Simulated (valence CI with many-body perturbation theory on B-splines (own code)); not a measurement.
## Hs LXXXV: key properties

Computed by valence CI with perturbative core correlation (CI+MBPT): six valence electrons over a frozen Dirac-Fock core [Ar], a basis of 7 s, 7 p, 8 d, 6 f, 4 g, 1 h functions for each j, with the one-electron correlation potential Σ1, the two-electron term Σ2, the three-electron term Σ3, Breit, model QED; selected CI, second order for the rest, scaled by the run's own slope (own B-spline code, finite nucleus).

No measured spectrum was set against this ion. As an estimate, large intervals hold to a few tenths of a per cent, small ones and those within an open d or f shell to about a per cent. Among the levels kept, up to 420 cm⁻¹ of a level comes from second order outside the variational space, and about a tenth of that is noise between levels of different J, which matters for small intervals. The list stops below the first excitations out of the core. Only levels of the ground parity were solved; by the run's estimate the other parity begins above the list, which can be wrong where configurations are misplaced.

Levels are named by their leading jj configuration (3d3/2^4 stands for four electrons in 3d with j = 3/2), which in mixed levels can hold well under half, so a name can repeat and another be missing.

Rates and lifetimes use the calculated energies. Strong lines usually hold to 10 to 20 %, long lifetimes can be off by a factor of two.

(1) What is the ground level?

(2) How well does LS coupling describe the low levels?

(3) Name the longest-lived excited levels whose lifetime is computed, and their main decay.

(4) What is the ionisation energy?

## Answers

(1) (3d3/2^4 3d5/2^2) J=4, composition 43 % 3d6 3F + 22 % 3d6 5D + 17 % 3d6 1G, g = 1.185.

(2) Among the lowest 10 levels the leading LS term, summed over configurations, holds 48 % on average. For single configurations the figures are 48 % in LS and 100 % in jj coupling. Terms mix most in the J = 2 level at 15.07 eV, where the leading one holds 34 %.

(3) (3d3/2^4 3d5/2^2) J=2 at 15.07 eV lives 8.68 s, mostly by E2 to (3d3/2^4 3d5/2^2) J=4; (3d3/2^4 3d5/2^2) J=0 at 50.53 eV lives 30.5 ms, mostly by E2 to (3d3/2^4 3d5/2^2) J=2; (3d3/2^3 3d5/2^3) J=6 at 413.89 eV lives 16.5 μs, mostly by E2 to (3d3/2^4 3d5/2^2) J=4.

(4) 12045 eV; NIST lists 12040 ± 200 eV (theoretical).

Cost: the run behind this took 4.3 min on one thread of Intel Xeon at 2.3 GHz. The host was shared with other jobs.
